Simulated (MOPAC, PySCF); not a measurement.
C₄H₆O, SMILES `C(=C)C(C)=O` (C–C–C–O torsion 0°), neutral singlet in the gas phase. 

Z-matrix (Å, degrees):
```
C
O 1 1.2238
C 1 1.4964 2 122.04
C 3 1.3380 1 121.56 2 -0.40
H 4 1.0905 3 122.04 1 -179.91
H 4 1.0926 5 118.32 3 -179.89
H 3 1.0940 4 120.94 5 0.02
C 1 1.5130 2 122.08 3 179.98
H 8 1.0951 1 110.32 2 0.04
H 8 1.1018 9 109.89 1 -121.55
H 8 1.1018 9 109.89 10 -116.89
```
Charge 0, spin multiplicity 1.

All levels are single points at this geometry (PBE-D3(BJ)/def2-TZVP); Pople sets use spherical d functions. Orbital energies aren't observables, and empty levels follow the basis.

M06-2X/6-31G* in PySCF gives HOMO (eV) = -8.69.

Problem. Estimate the HOMO (eV) from each of these levels: PBE-D3(BJ)/def2-TZVP in PySCF; B3LYP/6-311+G** in PySCF; PBE/6-31G* in PySCF; SVWN5/6-31G* in PySCF; HF/6-31G* in PySCF; AM1 in MOPAC; PM6 in MOPAC; PM7 in MOPAC.

Solution. 
```json
[
 {"level": "PBE-D3(BJ)/def2-TZVP in PySCF", "HOMO (eV)": "-5.72"},
 {"level": "B3LYP/6-311+G** in PySCF", "HOMO (eV)": "-7.16"},
 {"level": "PBE/6-31G* in PySCF", "HOMO (eV)": "-5.32"},
 {"level": "SVWN5/6-31G* in PySCF", "HOMO (eV)": "-5.45"},
 {"level": "HF/6-31G* in PySCF", "HOMO (eV)": "-10.40"},
 {"level": "AM1 in MOPAC", "HOMO (eV)": "-10.63"},
 {"level": "PM6 in MOPAC", "HOMO (eV)": "-10.20"},
 {"level": "PM7 in MOPAC", "HOMO (eV)": "-10.21"}
]
```
